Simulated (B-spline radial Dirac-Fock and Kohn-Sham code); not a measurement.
Magnetic form factor of the 5f shell of U⁺

System: uranium as U⁺ in the configuration [Rn] 5f2 7s2 7p1 (not the ground configuration).

Method: relativistic Hartree-Fock (Dirac-Fock) wave functions, averaged over the configuration. Computed with a radial atomic solver. ⟨j_K⟩ is the integral of the 5f radial density with the spherical Bessel function j_K(4πsr), s = sin θ/λ.

| s (Å⁻¹) | ⟨j0⟩ | ⟨j2⟩ | ⟨j4⟩ | ⟨j6⟩ |
| --- | --- | --- | --- | --- |
| 0 | 1.0000 | 0.0000 | 0.0000 | 0.0000 |
| 0.05 | 0.9617 | 0.0152 | 0.0001 | 0.0000 |
| 0.1 | 0.8565 | 0.0552 | 0.0015 | 0.0000 |
| 0.15 | 0.7085 | 0.1071 | 0.0066 | 0.0003 |
| 0.2 | 0.5458 | 0.1565 | 0.0169 | 0.0014 |
| 0.25 | 0.3915 | 0.1933 | 0.0319 | 0.0038 |
| 0.3 | 0.2598 | 0.2132 | 0.0497 | 0.0081 |
| 0.35 | 0.1563 | 0.2167 | 0.0677 | 0.0143 |
| 0.4 | 0.0809 | 0.2068 | 0.0838 | 0.0220 |
| 0.45 | 0.0299 | 0.1878 | 0.0963 | 0.0305 |
| 0.5 | -0.0015 | 0.1636 | 0.1046 | 0.0390 |
| 0.6 | -0.0247 | 0.1112 | 0.1089 | 0.0540 |
| 0.7 | -0.0200 | 0.0658 | 0.1002 | 0.0638 |
| 0.8 | -0.0063 | 0.0326 | 0.0843 | 0.0675 |
| 0.9 | 0.0070 | 0.0117 | 0.0659 | 0.0660 |
| 1 | 0.0165 | 0.0005 | 0.0482 | 0.0608 |
| 1.1 | 0.0216 | -0.0040 | 0.0330 | 0.0533 |
| 1.2 | 0.0230 | -0.0043 | 0.0209 | 0.0448 |
| 1.4 | 0.0193 | 0.0005 | 0.0057 | 0.0283 |
| 1.6 | 0.0124 | 0.0061 | -0.0004 | 0.0153 |

Radial moments of the shell: ⟨r²⟩ = 2.124, ⟨r⁴⟩ = 8.621, ⟨r⁶⟩ = 62.41 in powers of bohr.
